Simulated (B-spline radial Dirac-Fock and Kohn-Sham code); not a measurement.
**Run log: Lr**

ΔSCF core binding energies without Breit or QED terms, calculated with a radial finite-basis atomic code. Keys: rel is the Hamiltonian (dirac, or spin-free x2c and nr, where L3 and M5 stand for the whole 2p and 3d shells), method is hf or an exchange,correlation pair (spin-unpolarised, also for the hole states), nuc the nuclear model, radius_factor scales its radius, rmax is the box in bohr, h the logarithmic mesh step, order the B-spline order, points the quadrature points per cell, c_factor scales the speed of light, and damp, ndamp, maxit and tol steer the iteration. The run stops when the commutator error falls below 10·tol·max(1, Z/10), or the numerical noise floor, and the energy has settled to about 1e-8 Ha; the virial ratio is −V/T.

Input (task.json):

```json
{"items": [{"Z": 103, "q": 0, "cfg": [[1, 0, 2], [2, 0, 2], [2, 1, 6], [3, 0, 2], [3, 1, 6], [3, 2, 10], [4, 0, 2], [4, 1, 6], [4, 2, 10], [4, 3, 14], [5, 0, 2], [5, 1, 6], [5, 2, 10], [5, 3, 14], [6, 0, 2], [6, 1, 6], [7, 0, 2], [7, 1, 1]], "A": 266, "rrms": 5.9465, "do": "settings", "holes": ["K", "L3", "M5"],
  "settings": [{"rel": "dirac", "method": "hf", "nuc": "fermi", "radius_factor": 1.0, "rmax": 80.0, "h": 0.12, "order": 8, "points": 10, "c_factor": 1.0, "maxit": 60, "damp": 0.2, "ndamp": 3, "tol": 1e-08}]}]}
```

Command: `python xray2_run.py task.json out`

Ground-state iterations:

```
iter   energy (Ha)        error
   1   -37702.33192836  2.47e+00
   2   -37704.97816729  1.71e-01
   3   -37705.94217478  9.64e-02
   4   -37706.33321348  7.18e-02
   5   -37706.17648786  8.42e-02
   6   -37706.90948500  3.51e-03
   7   -37706.91024662  8.55e-04
   8   -37706.91033167  1.27e-04
   9   -37706.91033298  3.49e-05
  10   -37706.91033309  3.25e-06
  11   -37706.91033309  5.77e-07
```

The ground state converged in 11 iterations, with total energy -37706.91033 Ha, virial ratio 1.76048 and highest orbital energy -3.52 eV. ΔSCF binding energies: K (1s) 154068.8 eV, L3 (2p3/2) 22450.8 eV, M5 (3d5/2) 4895.9 eV.
